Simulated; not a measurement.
Results of the Gaussian-basis code of the program.

Basis-set series for C₇H₁₄O, SMILES `CCCCCCC=O`. Charge 0, multiplicity 1. Geometry: relaxed with PBE0-D4/def2-TZVP. It is one conformer, not always the lowest.

```
functional       basis  functions  energy (Eh)  HOMO (eV)  LUMO (eV)
   PBE0-D4    def2-SVP        182   -349.73693      -7.18      -0.43
   PBE0-D4  def2-TZVPP        444   -350.12085      -7.32      -0.65
   ωB97M-V    def2-SVP        182   -349.94775      -9.59       1.93
   ωB97M-V  def2-TZVPP        444   -350.35281      -9.74       1.63
```

(1) Give the rows for def2-QZVPP. (An estimate is asked.)

Answers

(1) The calculation gave: 
```tsv
functional	basis	functions	energy (Eh)	HOMO (eV)	LUMO (eV)
PBE0-D4	def2-QZVPP	876	-350.14042	-7.35	-0.71
ωB97M-V	def2-QZVPP	876	-350.37194	-9.77	1.45
```

Positive LUMOs are unbound and depend on the basis.

Wall times of runs on this molecule (22 atoms): PBE0-D4/def2-QZVPP single point, 3.4 s; PBE0-D4/def2-TZVP relaxation, 34 s. They ran on one NVIDIA H100 GPU, with 2 threads of AMD EPYC 7R13. The hosts and some GPUs were shared with other jobs. The program was a development build.
